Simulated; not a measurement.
Reactions of `[NH2][Al]([F])[SiH3]`.

Computed with an electronic-structure code on PBE0-D4/def2-TZVP structures; ΔE is electronic, products minus reactants. CCSD(T)/CBS is the MP2 limit (def2-TZVPP, def2-QZVPP) plus CCSD(T) − MP2 in def2-TZVPP, frozen cores. This one scheme is used for every species. Functionals use def2-TZVPP. Elements past krypton have def2 core potentials. For Cd, Se outer-core shells are correlated without core-valence functions, which leaves a few kJ/mol of doubt a bond. Scalar relativity is left out up to krypton. Each species was taken in one conformer, which may not be the lowest.

```json
{"reaction": "`[NH2][Al]([F])[SiH3]` + `[F][Zn][CH2]Cl` → `[F][Zn][CH2][SiH3]` + `[NH2][Al]([F])[Cl]`", "CCSD(T)/CBS(def2) (eV)": "-2.48"}
{"reaction": "`[NH2][Al]([F])[SiH3]` + `FC(Cl)=[Se]` → `[F][Al]([SiH3])[Cl]` + `NC(F)=[Se]`", "CCSD(T)/CBS(def2) (eV)": "-1.53"}
{"reaction": "`[NH2][Al]([F])[SiH3]` + `C[S][Zn][OH]` → `C[S][Al]([F])[SiH3]` + `[NH2][Zn][OH]`", "CCSD(T)/CBS(def2) (eV)": "?"}
{"reaction": "`[NH2][Al]([F])[SiH3]` + H₂O → `[NH2][Al]([OH])[F]` + SiH₄", "CCSD(T)/CBS(def2) (eV)": "-1.24"}
{"reaction": "`[NH2][Al]([F])[SiH3]` + `C[SiH2]B(F)S` → `C[SiH2][Al]([F])[SiH3]` + `NB(F)S`", "CCSD(T)/CBS(def2) (eV)": "?"}
{"reaction": "`[NH2][Al]([F])[SiH3]` + `OP[SiH2][SiH3]` → `[NH2][Al]([F])[PH]O` + trisilane", "CCSD(T)/CBS(def2) (eV)": "?"}
{"reaction": "`[NH2][Al]([F])[SiH3]` + `B[SiH](O)F` → `[NH2][Al]([F])[F]` + `B[SiH](O)[SiH3]`", "CCSD(T)/CBS(def2) (eV)": "-0.25"}
{"reaction": "`[NH2][Al]([F])[SiH3]` + ethylene → `C=[CH][Al]([F])[SiH3]` + NH₃", "CCSD(T)/CBS(def2) (eV)": "0.91"}
{"reaction": "`[NH2][Al]([F])[SiH3]` + `C#COC(C)O` → `CC(O)O[SiH3]` + `C#[C][Al]([NH2])[F]`", "CCSD(T)/CBS(def2) (eV)": "-2.35"}
{"reaction": "`[NH2][Al]([F])[SiH3]` + `C[CH2][Cd][CH3]` → `C[CH2][Al]([F])[SiH3]` + `[CH3][Cd][NH2]`", "CCSD(T)/CBS(def2) (eV)": "0.83"}
```

(1) Fill in the missing values. (Best estimate.)

Largest T1 diagnostic: 0.017, for `[NH2][Zn][OH]`.

Results:

(1) Computed: `[NH2][Al]([F])[SiH3]` + `C[S][Zn][OH]` → `C[S][Al]([F])[SiH3]` + `[NH2][Zn][OH]`: +0.59 eV; `[NH2][Al]([F])[SiH3]` + `C[SiH2]B(F)S` → `C[SiH2][Al]([F])[SiH3]` + `NB(F)S`: -0.25 eV; `[NH2][Al]([F])[SiH3]` + `OP[SiH2][SiH3]` → `[NH2][Al]([F])[PH]O` + trisilane: -0.12 eV.

Wall-clock times of runs on species here (3 to 13 atoms): PBE0-D4/def2-TZVPP single point (31 runs), 0.2 to 4.5 s each on 2 to 4 threads; MP2/def2-QZVPP single point (22 runs), 6 to 34 s each on 2 to 4 threads; PBE0-D4/def2-TZVP relaxation (31 runs), 0.8 s to 2.2 min each on 2 to 4 threads; CCSD(T)/def2-TZVPP single point (27 runs), 0.3 s to 8.5 min each on 2 to 4 threads, plus one NVIDIA H100 GPU for one of the runs. They ran on various AMD EPYC, Arm Neoverse and Intel Xeon processors (where recorded). Some hosts and some GPUs were shared, and the program was a development build.
